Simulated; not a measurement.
`C[O][Al]([F])[SH]` + `C[O][Ga]([SH])[O]C` → `C[O][Al]([F])[O]C` + `C[O][Ga]([SH])[SH]`  (redistribution)

Calculated with an electronic-structure code (gas phase, PBE0-D4/def2-TZVP geometries, no zero-point term in ΔE). CCSD(T)/CBS adds triple-zeta CCSD(T) − MP2 to the extrapolated MP2 energy (def2 sets, frozen cores). This one scheme is used for every species. For Ga outer-core shells are correlated without core-valence functions, which leaves a few kJ/mol of doubt a bond. Scalar relativity is left out up to krypton. One conformer a species, not always the lowest.

```
             species  HF/CBS(def2) energy (Eh)
 `C[O][Al]([F])[SH]`                -854.27594
`C[O][Ga]([SH])[O]C`               -2550.57362
 `C[O][Al]([F])[O]C`                -570.66436
`C[O][Ga]([SH])[SH]`               -2834.20596
```

**Question.** Work out ΔE.

**Answer.** ΔE = (-570.66436) + (-2834.20596) − (-854.27594) − (-2550.57362) = -0.02076 Eh = -0.56 eV. CCSD(T)/CBS gives -0.51 eV.

Largest T1 diagnostic among the species: 0.014.

From PBE to PBE0 (25 % exact exchange), in def2-TZVPP and without D4, ΔE moves by −0.04 eV. In def2-TZVPP, CCSD(T) changes the Hartree–Fock value by +0.07 eV (the triples alone add +0.02 eV) and MP2 changes it by +0.06 eV.

Wall-clock times of runs on species here (9 to 13 atoms): PBE0-D4/def2-TZVPP single point (4 runs), 1.2 to 7 s each on 2 to 4 threads, plus one NVIDIA H100 GPU for one of the runs; PBE0-D4/def2-TZVP vibrational analysis, 74 s on 4 threads. They ran on AMD EPYC 7R13 or AMD EPYC 9R45. The hosts and some GPUs were shared with other jobs. The program was a development build.
